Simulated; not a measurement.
Neutral polonium, configuration [Xe] 4f14 5d10 6s1 6p4 6d1 (not the ground configuration). Method: non-relativistic Kohn-Sham, TASK exchange with Perdew-Wang LDA correlation, spin-polarised, spherical densities, point nucleus; open shells are filled with parallel spins first (spin-orbit coupling, left out, can overturn this in heavy ions); meta-GGA in the generalised Kohn-Sham scheme; relativity is left out, which matters for an element this heavy; computed with a radial shooting solver on a logarithmic mesh with Libxc functionals.

Unscreened Slater integrals over Kohn-Sham orbitals (hartree). They are taken over the spin-up orbitals.

F0(6d,6d): 0.11249
F2(6d,6d): 0.047059
F4(6d,6d): 0.028712
F0(6d,6p): 0.16332
F2(6d,6p): 0.053755
G1(6d,6p): 0.052289
G3(6d,6p): 0.032245
F0(6d,6s): 0.16652
G2(6d,6s): 0.030042
F0(6d,5d): 0.17410
F2(6d,5d): 0.021948
F4(6d,5d): 0.0084131
G0(6d,5d): 0.0042687
G2(6d,5d): 0.0053121
G4(6d,5d): 0.0043729
F0(6p,6p): 0.34139
F2(6p,6p): 0.18608
F0(6p,6s): 0.36472
G1(6p,6s): 0.24584
F0(6p,5d): 0.42265
F2(6p,5d): 0.12562
G1(6p,5d): 0.039669
G3(6p,5d): 0.036265
F0(6s,6s): 0.39547
F0(6s,5d): 0.47978
G2(6s,5d): 0.062985
F0(5d,5d): 0.77942
F2(5d,5d): 0.40930
F4(5d,5d): 0.27507

Derived for the open shells (J is the average intra-shell exchange parameter used in DFT+U). 6p: J = F2/5 = 0.03722 hartree. 6d: Racah B = F2/49 - 5 F4/441 = 0.0006349 hartree, C = 35 F4/441 = 0.002279 hartree, C/B = 3.59, F4/F2 = 0.610, J = (F2 + F4)/14 = 0.005412 hartree.

Cost: the run behind this took 0.46 s (wall time) on one thread (processor not recorded).
